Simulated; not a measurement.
Starting geometry of a relaxation: [H6NSi2]+ (intended: bonds 1 H–N, 5 H–Si, 2 N–Si), bond Si1-H4 stretched by 0.5 A.

```xyz
9

Si     1.6909    -0.3258    -0.2552
N      0.3248     0.4443     0.3056
Si    -1.4875     0.1230     0.1075
H      1.4237    -1.9056    -1.3594
H      2.9889     0.2074     0.0925
H      0.4742     1.2556     0.8944
H     -1.7452    -0.9779     1.0284
H     -1.6055    -0.2258    -1.3041
H     -2.0645     1.4048     0.4900
```
Charge +1, spin multiplicity 1.

Level of theory: PBE/def2-TZVP, restricted.

After 18 energy evaluations the energy has fallen by 27.6 kcal/mol and the intended bonds are there. Against the start: Newly counted as bonds: Si1–H4 (1.95 → 1.48 Å). The end point (Cs): minimum.

Final geometry:
```xyz
9

Si     1.6303    -0.2811    -0.4140
N      0.3464     0.3064     0.4454
Si    -1.4423     0.0828     0.1241
H      1.3309    -1.1001    -1.6072
H      3.0038     0.0324     0.0397
H      0.5700     0.8731     1.2716
H     -1.9882    -0.6013     1.3230
H     -1.4589    -0.7583    -1.1015
H     -1.9922     1.4461    -0.0814
```

Another start of this set ends 1.80 kcal/mol lower at this level ([NH2+]=[SiH][SiH3]; Cs). Bonds are judged by distance (1.2 times the sum of covalent radii, 1.32 for bridging hydrogen, 1.5 where pieces are held stiffly; atoms across a flat four-ring of two O, N, S or halogen bridges, and doubly bridged s-block atoms, are not joined).
